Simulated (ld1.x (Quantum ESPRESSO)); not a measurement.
**Varying the TM potential for neptunium**

Base potential:

```
Element                 : neptunium
Generator               : ld1.x (Quantum ESPRESSO) 7.5
Type                    : norm-conserving Troullier–Martins (Kleinman–Bylander form)
Functional              : LDA (PZ)
Relativity              : scalar-relativistic
Frozen core             : [Rn]
Valence charge          : 7
Reference configuration : 5f4 6d1 7s1.5 7p0 (charge +0.5)
Partial waves           : 7s (bound): rc 2.45 bohr; 7p (bound, empty): rc 3.40 bohr; 6d (bound): rc 4.10 bohr; 5f (bound): rc 1.70 bohr
Local potential         : all-electron potential smoothed inside 3.25 bohr (lloc = -1)
Core correction         : none
```

All-electron outer shells of the reference configuration (LDA (PZ), scalar-relativistic, ld1.x):

```json
{"shell": "6s", "level (eV)": "-53.17", "outermost node (bohr)": "0.76", "outermost maximum (bohr)": "1.31"}
{"shell": "6p", "level (eV)": "-27.11", "outermost node (bohr)": "0.87", "outermost maximum (bohr)": "1.58"}
{"shell": "5f", "level (eV)": "-7.39", "outermost node (bohr)": "0.43", "outermost maximum (bohr)": "1.02"}
{"shell": "7s", "level (eV)": "-7.03", "outermost node (bohr)": "1.71", "outermost maximum (bohr)": "3.34"}
{"shell": "6d", "level (eV)": "-5.16", "outermost node (bohr)": "1.05", "outermost maximum (bohr)": "2.35"}
{"shell": "7p", "level (eV)": "-3.28", "outermost node (bohr)": "2.16", "outermost maximum (bohr)": "4.56"}
```

Cutoffs, loose and tight: the cutoffs (Ry, on a coarse ladder) from which the occupation-weighted sum of valence levels, in a spherical-Bessel basis at the reference potential, stays within 10 and 1 mRy of its value at 400 Ry. They do not see the model core or the augmentation charge, which bear on the density cutoff. Test errors are all-electron minus pseudo excitation energies from the reference, over the configurations 5f4 6d1 7s2 7p0; 5f4 6d1 7s1 7p0; 5f4 6d1 7s0 7p0; 5f4 6d0 7s0 7p0; 5f3 6d2 7s1 7p0; 5f5 6d1 7s0 7p0; 5f4 6d1 7s0 7p2 (two spin-polarised tests are not counted in the largest error). A dash means not determined; rows that change the core or the reference have their own tests. The largest error is taken over the tests solved by every variant that gives reliable tests at all: 5f4 6d0 7s0 7p0; 5f4 6d1 7s0 7p0; 5f4 6d1 7s0 7p2; 5f4 6d1 7s1 7p0; 5f5 6d1 7s0 7p0.

A true bound ghost makes a file unfit for plane-wave use even where its test errors are small: the radial tests pick states by their node count and pass the ghost by. Where a test does run into it, the solver fails or the error is huge.

| change | outcome | cutoff, loose | cutoff, tight | bound ghosts | largest test error (meV) |
| --- | --- | --- | --- | --- | --- |
| base | generated | 90 Ry | 110 Ry | s | +369 |
| all radii scaled by about 0.75 (s 1.84, p 2.56, d 3.10, f 1.28 bohr); local potential all-electron potential smoothed inside 2.46 bohr (lloc = -1) | failed: run_pseudo: Errors in PS-KS equation | – | – | – | – |
| all radii scaled by about 0.86 (s 2.10, p 2.92, d 3.52, f 1.46 bohr); local potential all-electron potential smoothed inside 2.78 bohr (lloc = -1) | generated | 110 Ry | 140 Ry | s, p | +420 |
| all radii scaled by about 0.95 (s 2.34, p 3.24, d 3.92, f 1.62 bohr); local potential all-electron potential smoothed inside 3.10 bohr (lloc = -1) | generated | 100 Ry | 110 Ry | s, p | +369 |
| all radii scaled by about 1.08 (s 2.64, p 3.66, d 4.42, f 1.84 bohr); local potential all-electron potential smoothed inside 3.50 bohr (lloc = -1) | generated | 90 Ry | 100 Ry | s | +392 |
| all radii scaled by about 1.15 (s 2.80, p 3.90, d 4.70, f 1.94 bohr); local potential all-electron potential smoothed inside 3.72 bohr (lloc = -1) | generated | 80 Ry | 100 Ry | none | -430 |
| all radii scaled by about 1.29 (s 3.16, p 4.40, d 5.30, f 2.20 bohr); local potential all-electron potential smoothed inside 4.20 bohr (lloc = -1) | generated | 70 Ry | 80 Ry | p | -643 |
| all radii scaled by about 1.39 (s 3.40, p 4.72, d 5.70, f 2.36 bohr); local potential all-electron potential smoothed inside 4.52 bohr (lloc = -1) | generated | 70 Ry | 80 Ry | none | -644 |

Reading the sweep of the scale of all radii (base = 1) (base included, trends over the rows without a ghost): Bound ghosts are found at 0.86, 0.95, 1, 1.08, 1.29. The generation fails at 0.75.

Time and hardware: 8 timed runs behind this (1 unconverged or failed) lasted 0.7 to 5.3 s of wall time each (median 2.9 s), on one thread (processor not recorded).
